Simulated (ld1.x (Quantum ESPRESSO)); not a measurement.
**PBE RRKJ dataset for gallium (Ga), scalar-relativistic all-electron reference.**

| Item | Value |
| --- | --- |
| Element | Ga (Z = 31) |
| Generator | ld1.x (Quantum ESPRESSO) 7.5 |
| Type | norm-conserving RRKJ (Kleinman–Bylander form) |
| Functional | PBE |
| Relativity | scalar-relativistic |
| Frozen core | [Ar] |
| Valence charge | 13 |
| Reference configuration | 3d10 4s2 4p1 |
| Partial waves | 4p (bound): rc 2.45 bohr; 3d (bound): rc 1.15 bohr; 4s (bound): rc 1.75 bohr |
| Local potential | the s channel |
| Core correction | Bessel-smoothed model core inside 1.20 bohr |

All-electron outer shells of the reference configuration (PBE, scalar-relativistic, ld1.x):

```tsv
shell	level (eV)	outermost node (bohr)	outermost maximum (bohr)
3s	-148.13	0.27	0.56
3p	-98.86	0.24	0.56
3d	-19.15	–	0.53
4s	-8.95	0.81	1.90
4p	-2.58	0.87	2.53
```

**Question.** Estimate the cutoffs (Ry, on a coarse ladder) from which the occupation-weighted sum of valence levels, in a spherical-Bessel basis at the reference potential, stays within 10 and 1 mRy of its value at 400 Ry.

**Answer.** 160 Ry and 230 Ry.

**Question.** What does a ghost test show?

**Answer.** No extra level below or beside the all-electron valence levels (p, d, s, f tested).

**Question.** Which valence shell sets the plane-wave cutoff?

**Answer.** 3d: its level needs 160 Ry to come within 1 mRy, against 35 Ry for 4s.

**Question.** Tests: 3d10 4s2 4p0; 3d10 4s1 4p0; 3d10 4s0 4p0; 3d10 4s0 4p3; 3d9 4s2 4p2; 3d10 4s1 4p2; 3d9 4s0 4p0. Which has the largest error in its energy relative to the reference configuration, and how large is it?

**Answer.** 3d9 4s2 4p2, with -608 meV (all-electron minus pseudo) on +20.32 eV.

The calculation behind this took 1.1 s on one thread (processor not recorded).
